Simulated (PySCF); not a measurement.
Structure problem from calculated spectra and properties.

Elements present: B, C, H and O. Monoisotopic mass: 100.0696 u.

- Rotational structure: rotational constants A, B, C: 4.795, 1.949, 1.768 GHz [PBE0-D3(BJ)/def2-SVP]
- Dipole: 2.88 D [CAM-B3LYP/def2-SVPD]
- XPS: B1s 196.2, C1s 289.7 (×2), C1s 292.0, C1s 295.0, O1s 539.0 (×2) eV [ΔSCF SCAN, pcX-2 on the ionised atom, pcseg-1 elsewhere, spin-free X2C]
- 13C NMR: chemical shifts (computed TMS as zero) by class: 179.1 (1 C), 18.9 (1 C), 5.0 (2 C) ppm [GIAO KT2/pcSseg-1]
- UV, first state: lowest singlet excitation: 7.04 eV (176 nm, f = 0.000) [TDDFT CAM-B3LYP/def2-SVPD]
- Polarisability: 68.0 au [CAM-B3LYP/def2-SVPD]
- Triplet: lowest triplet excitation (Tamm–Dancoff): 5.93 eV [TDA CAM-B3LYP/def2-SVPD]
- NMR, other nuclei: isotropic shieldings of nuclei other than C and H, by class: 79 (1 B), -7 (2 O) ppm [GIAO KT2/pcSseg-1]
- 1H NMR: chemical shifts (computed TMS as zero) by class: 2.14 (3 H), 0.08 (6 H) ppm [GIAO KT2/pcSseg-1]

Electronic properties: PySCF, gas phase, density fitting. Levels stand in brackets. Isolated species at its PBE0-D3(BJ)/def2-SVP geometry (one conformer only). Each NMR value is the plain mean over a class of atoms that symmetry, rotation or inversion makes alike.

Question: Which formula fits the mass and the elements?

Answer: C4H9BO2 (calculated 100.0696). No other formula that holds each of these elements comes within 0.0003 u with a fitting electron parity and a possible valence count.

Question: What is the compound? Reason from the data.

Answer: 4 carbons fall into 3 classes; from least to most shielded: carbon bonded to C and 2 O (179.1 ppm), carbon bonded to C and 3 H (18.9 ppm), carbon bonded to B and 3 H (5.0 ppm, 2 C). Hydrogen classes from least to most shielded: 3 H on a carbon bonded to C and 3 H (2.14 ppm), 6 H on 2 like atoms (carbon bonded to B and 3 H) (0.08 ppm, a mean of values up to 0.6 ppm apart in this geometry). The other shieldings belong to: 79 ppm, boron bonded to 2 C and 2 O; -7 ppm, oxygen bonded to B and C. The core levels belong to: B1s 196.2 eV, boron bonded to 2 C and 2 O; C1s 289.7 eV, carbon bonded to B and 3 H; C1s 292.0 eV, carbon bonded to C and 3 H; C1s 295.0 eV, carbon bonded to C and 2 O; O1s 539.0 eV, oxygen bonded to B and C. One atom of each topological class was ionised and stands for its class. The hole state at 295.0 eV has ⟨S²⟩ = 0.83 against 0.75, so that value is less sure. By its constants the optimised geometry is an asymmetric top. Structure: BMe2(OAc) (`CC1OB(C)(C)<-O=1`). The assignments are read from this structure; whether some other isomer fits the data as well wasn't checked.

Run times: 4 timed runs behind this (inputs of 16 atoms) took 27 to 79 s of wall time each, on one thread of Arm Neoverse V1. Of these: KT2/pcSseg-1 NMR shielding, 27 s; TDDFT CAM-B3LYP/def2-SVPD, 62 s; PBE0-D3(BJ)/def2-SVP geometry optimisation, 79 s. This isn't a like-for-like benchmark. The hosts were shared with other jobs, which can slow a run.
